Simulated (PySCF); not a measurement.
# Radial density of Rn²⁺ (radon, charge +2)

TPSS, [Xe] 4f14 5d10 6s1 6p4 7s1, high-spin 5P determinant (an excited configuration). Calculation: PySCF 2.14, in aug-cc-pwCVDZ-PP with ECP60MDF; scalar relativity through the core potential. This is the valence pseudo-density: the core potential removes the inner electrons and smooths the orbitals near the nucleus.

```json
{"r (bohr)": "0.00486", "4πr²ρ (e/bohr)": "1.171e-05", "4πr²(ρα − ρβ)": "0.0000"}
{"r (bohr)": "0.00817", "4πr²ρ (e/bohr)": "3.232e-05", "4πr²(ρα − ρβ)": "0.0000"}
{"r (bohr)": "0.0137", "4πr²ρ (e/bohr)": "8.527e-05", "4πr²(ρα − ρβ)": "0.0000"}
{"r (bohr)": "0.0231", "4πr²ρ (e/bohr)": "0.0001993", "4πr²(ρα − ρβ)": "0.0000"}
{"r (bohr)": "0.0389", "4πr²ρ (e/bohr)": "0.0003488", "4πr²(ρα − ρβ)": "0.0001"}
{"r (bohr)": "0.0654", "4πr²ρ (e/bohr)": "0.0004697", "4πr²(ρα − ρβ)": "0.0001"}
{"r (bohr)": "0.110", "4πr²ρ (e/bohr)": "0.002028", "4πr²(ρα − ρβ)": "0.0001"}
{"r (bohr)": "0.185", "4πr²ρ (e/bohr)": "0.02225", "4πr²(ρα − ρβ)": "0.0009"}
{"r (bohr)": "0.311", "4πr²ρ (e/bohr)": "0.4479", "4πr²(ρα − ρβ)": "0.0250"}
{"r (bohr)": "0.524", "4πr²ρ (e/bohr)": "9.453", "4πr²(ρα − ρβ)": "0.4367"}
{"r (bohr)": "0.881", "4πr²ρ (e/bohr)": "24.76", "4πr²(ρα − ρβ)": "0.0567"}
{"r (bohr)": "1.48", "4πr²ρ (e/bohr)": "7.877", "4πr²(ρα − ρβ)": "1.7180"}
{"r (bohr)": "2.49", "4πr²ρ (e/bohr)": "2.380", "4πr²(ρα − ρβ)": "1.3418"}
{"r (bohr)": "4.19", "4πr²ρ (e/bohr)": "0.3855", "4πr²(ρα − ρβ)": "0.3248"}
{"r (bohr)": "7.05", "4πr²ρ (e/bohr)": "0.02509", "4πr²(ρα − ρβ)": "0.0251"}
{"r (bohr)": "11.9", "4πr²ρ (e/bohr)": "2.707e-05", "4πr²(ρα − ρβ)": "0.0000"}
```

⟨L²⟩ = 3.63 against 2 for a pure P term, so this real determinant mixes terms. Energies and moments cover only the electrons outside the core potential. Spin-orbit coupling is strong in this species (close to jj coupling), so the high-spin LS determinant is a model state, not a physical level. The outer electron is Rydberg-like, and this basis confines it to a smaller radius and binds it less than a complete one would. The s, p, d and f populations moved away from the nominal configuration during the SCF.
